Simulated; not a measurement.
All-electron atom: Hg XXV in [Kr] 4d10 4f10. Calculated with a radial shooting solver on a logarithmic mesh with Libxc functionals: scalar-relativistic Kohn-Sham, LDA (Slater exchange, Perdew-Wang correlation), spin-polarised, spherical densities, point nucleus; open shells are filled with parallel spins first (spin-orbit coupling, left out, can overturn this in heavy ions).

Local quantities along the radius. ELF = 1/(1 + alpha^2) is the electron localisation function; alpha = (tau - tau_W)/tau_unif compares the Pauli kinetic energy density with that of the uniform gas (summed over spins). tau is taken from the large components.

```
   r/bohr * ELF (the largest magnitude, 0.999, reaches the edge; | marks zero)
 0.001308 |                                                      *
 0.001676 |                                                      *
 0.002148 |                                                      *
 0.002753 |                                                      *
   0.0035 |                                                      *
 0.004485 |                                                      *
 0.005747 |                                                      *
 0.007364 |                                                     *
 0.009362 |                                                    *
    0.012 |                                               *
  0.01537 |                                   *
   0.0197 |                     *
  0.02504 |                 *
  0.03209 |                         *
  0.04113 |                                     *
   0.0527 |                                        *
    0.067 |                               *
  0.08585 |                   *
     0.11 |                        *
    0.141 |                                     *
   0.1807 |                                   *
   0.2297 |                 *
   0.2943 |                     *
   0.3771 |                                      *
   0.4833 |                                      *
   0.6144 |                         *
   0.7873 |     *
    1.009 *
    1.293 *
```

On this mesh the ELF has minima near r = 0.025, 0.098, 0.26 bohr, which separate the shells, and maxima near 0.053 (0.74), 0.16 (0.72), 0.43 (0.74).

The run behind this needed 0.29 s on one thread of Arm Neoverse N1. The host was shared, so the time is rough.
